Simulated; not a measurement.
Calculated with an electronic-structure code (gas phase, PBE0-D4/def2-TZVP geometries, no zero-point term in ΔE). CCSD(T)/CBS is the MP2 limit (def2-TZVPP, def2-QZVPP) plus CCSD(T) − MP2 in def2-TZVPP, frozen cores. Functionals use def2-TZVPP. B3LYP here is the variant with VWN-RPA as its local correlation; programs differ in this. For Se outer-core shells are correlated without core-valence functions, which leaves a few kJ/mol of doubt a bond. Scalar relativity is left out up to krypton. Each species was taken in one conformer, which may not be the lowest.

Reaction (substitution at a C–Si bond): `C[Si](C)(N)Cl` + `NC[SeH]` → `C[Se]CN` + `C[SiH](N)Cl`

`C[Si](C)(N)Cl`:

Z-matrix (Å, degrees):
```
C
Si 1 1.856
H 1 1.093 2 110.9
H 1 1.093 2 110.5 3 -120.2
H 1 1.092 2 110.6 3 119.3
C 2 1.856 1 114.4 3 -179.6
N 2 1.710 1 108.9 3 58.3
Cl 2 2.091 1 106.1 3 -63.1
H 6 1.093 2 110.9 1 179.7
H 6 1.093 2 110.5 1 -60.1
H 6 1.092 2 110.6 1 60.4
H 7 1.008 2 119.4 1 172.4
H 7 1.008 2 119.4 1 -46.9
```

`NC[SeH]`:

```xyz
8

N    -1.053    0.050   -0.527
C     0.361    0.192   -0.292
Se    1.145   -1.419    0.503
H    -1.415    0.855   -1.025
H    -1.562   -0.040    0.343
H     0.666    1.023    0.354
H     0.874    0.308   -1.248
H     0.985   -0.968    1.891
```

`C[Se]CN`:

Cartesian coordinates in Å:
```
C -1.693 0.402 0.007
Se -0.501 -0.067 -1.451
C 1.195 0.136 -0.442
N 1.443 -0.766 0.636
H -1.600 -0.310 0.828
H -2.709 0.356 -0.381
H -1.488 1.414 0.355
H 1.963 0.031 -1.209
H 1.221 1.164 -0.078
H 0.793 -0.630 1.399
H 1.375 -1.730 0.336
```

`C[SiH](N)Cl`:

```xyz
10

C     0.716   -1.206    0.138
Si   -0.193    0.371    0.484
N    -1.025    0.883   -0.914
Cl    1.214    1.742    1.173
H     1.267   -1.534    1.022
H     0.017   -1.993   -0.154
H     1.438   -1.065   -0.671
H    -1.188    0.264    1.575
H    -0.549    0.906   -1.803
H    -1.697    1.631   -0.850
```

(1) Is it downhill or uphill in electronic energy at CCSD(T)/CBS, and by how much? (An estimate is asked.)

(2) What do these levels give: PBE0-D4, ωB97X-V, B3LYP, HF/def2-TZVPP, SCS-MP2/def2-TZVPP, HF/CBS(def2)? (An estimate is asked.)

Largest T1 diagnostic among the species: 0.009.

Results:

(1) The calculation gave: Uphill: ΔE = +37.8 kJ/mol.

(2) Computed: PBE0-D4 37.3, ωB97X-V 38.1, B3LYP 32.7, HF/def2-TZVPP 37.2, SCS-MP2/def2-TZVPP 33.3, HF/CBS(def2) 37.4 kJ/mol.

From PBE to PBE0 (25 % exact exchange), in def2-TZVPP and without D4, ΔE moves by +4.5 kJ/mol.

Wall-clock times of runs on species here (8 to 13 atoms): PBE0-D4/def2-TZVPP single point (4 runs), 1.1 to 4.5 s each on 2 to 4 threads; PBE0-D4/def2-TZVP relaxation (4 runs), 12 to 41 s each on 2 to 4 threads, plus one NVIDIA H100 GPU for one of the runs; MP2/def2-QZVPP single point (4 runs), 10 to 38 s each on 2 to 4 threads; PBE0-D4/def2-TZVP vibrational analysis (3 runs), 95 s to 4.1 min each on 2 to 4 threads, plus one NVIDIA H100 GPU for one of the runs. They ran on various AMD EPYC and Arm Neoverse processors (where recorded). Some hosts and some GPUs were shared with other jobs. The program was a development build.
